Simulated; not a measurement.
Species: Cm III. Configuration: [Hg] 5f8 6p4 7p2 (not the ground configuration). Calculated with a radial shooting solver on a logarithmic mesh with Libxc functionals: scalar-relativistic Kohn-Sham, r2SCAN, spin-polarised, spherical densities, finite nucleus; open shells are filled with parallel spins first (spin-orbit coupling, left out, can overturn this in heavy ions); meta-GGA in the generalised Kohn-Sham scheme; Fermi nuclear charge, rms radius 5.8153 fm.

X-ray form factor f0, the Fourier transform of the density (f0(0) = 94):

| sin(theta)/lambda (1/angstrom) | f0 (electrons) |
|---|---|
| 0.05 | 92.626 |
| 0.1 | 89.296 |
| 0.15 | 85.271 |
| 0.2 | 81.061 |
| 0.25 | 76.732 |
| 0.3 | 72.400 |
| 0.4 | 64.419 |
| 0.5 | 57.794 |
| 0.6 | 52.334 |
| 0.8 | 43.771 |
| 1 | 37.338 |
| 1.25 | 31.130 |
| 1.5 | 26.111 |
| 2 | 18.840 |

Timing: the calculation behind this took 0.29 s (wall time) on one thread (processor not recorded).
